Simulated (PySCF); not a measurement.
All of these have the formula C4H4F4O2. Computed, not measured: TDDFT B3LYP/def2-SVPD, vertical, gas phase, core orbitals frozen in the response (PySCF). Geometries: GFN2-xTB; one conformer of each isolated species. Triplets are in the Tamm–Dancoff approximation. 'Strongest' means the level of largest summed f among the lowest 8 singlets; it needn't be the same kind of state in each.

Question: Rank by computed lowest triplet energy, lowest first.
A. `F[C@@H]1C[C@H](F)OC(F)(F)O1`
B. `FC(F)[C@@H]1O[C@@H](F)O[C@H]1F`
C. `F[C@@H]1OC[C@H](C(F)(F)F)O1`
D. `CO/C(=C\F)OC(F)(F)F`

Answer: D (4.38 eV), C (7.68 eV), A (8.07 eV), B (8.29 eV).

```
                        SMILES  T1 (eV)  S1 (eV)  f (S1)  gap (eV)  f (strongest)  S1 mainly
           CO/C(=C\F)OC(F)(F)F     4.38     5.76   0.014      6.85           0.32  H→L (94%)
   F[C@@H]1OC[C@H](C(F)(F)F)O1     7.68     7.85   0.004      8.85           0.04  H→L (95%)
   F[C@@H]1C[C@H](F)OC(F)(F)O1     8.07     8.25   0.011      9.16           0.03  H→L (98%)
FC(F)[C@@H]1O[C@@H](F)O[C@H]1F     8.29     8.56   0.008      9.51           0.02  H→L (83%)
```

H and L stand for HOMO and LUMO.

Without π bonds the low states are Rydberg-like; a valence basis with one diffuse set may place them up to an eV too high.

Cost: 4 timed runs behind this (TDDFT B3LYP/def2-SVPD; inputs of 14 atoms) needed 1.7 to 2.2 min of wall time each, on one thread of Arm Neoverse N1. The hosts were shared, so the times are rough.
